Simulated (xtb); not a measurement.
Species: C$_{8}$H$_{6}$F$_{2}$SSi, SMILES `F[Si]1(F)C=CC=C1c1cccs1` (charge 0, multiplicity 1).

Give a relaxed geometry from GFN2-xTB (xtb 6.7.1).

Several could match; the one computed here: the end point of this relaxation, one of several conformers (outside a Z-matrix the atoms follow the SMILES, hydrogens last).
Bonds (Å): F1–Si2 1.604, Si2–F3 1.604, Si2–C4 1.873, Si2–C7 1.895, C4–C5 1.345, C4–H13 1.075, C5–C6 1.450, C5–H14 1.080, C6–C7 1.356, C6–H15 1.080, C7–C8 1.422, C8–C9 1.374, C8–S12 1.747, C9–C10 1.405, C9–H16 1.076, C10–C11 1.361, C10–H17 1.075, C11–S12 1.715, C11–H18 1.072. Bond angles (°): F1–Si2–F3 99.9, F1–Si2–C4 118.1, F1–Si2–C7 115.9, F3–Si2–C4 118.2, F3–Si2–C7 115.9, C4–Si2–C7 90.1, Si2–C4–C5 108.6, Si2–C4–H13 128.8, C5–C4–H13 122.6, C4–C5–C6 117.1, C4–C5–H14 123.6, C6–C5–H14 119.4, C5–C6–C7 116.5, C5–C6–H15 120.4, C7–C6–H15 123.1, Si2–C7–C6 107.7, Si2–C7–C8 126.6, C6–C7–C8 125.6, C7–C8–C9 127.1, C7–C8–S12 122.5, C9–C8–S12 110.4, C8–C9–C10 113.4, C8–C9–H16 122.4, C10–C9–H16 124.2, C9–C10–C11 112.6, C9–C10–H17 123.9, C11–C10–H17 123.5, C10–C11–S12 112.4, C10–C11–H18 128.3, S12–C11–H18 119.2, C8–S12–C11 91.2.
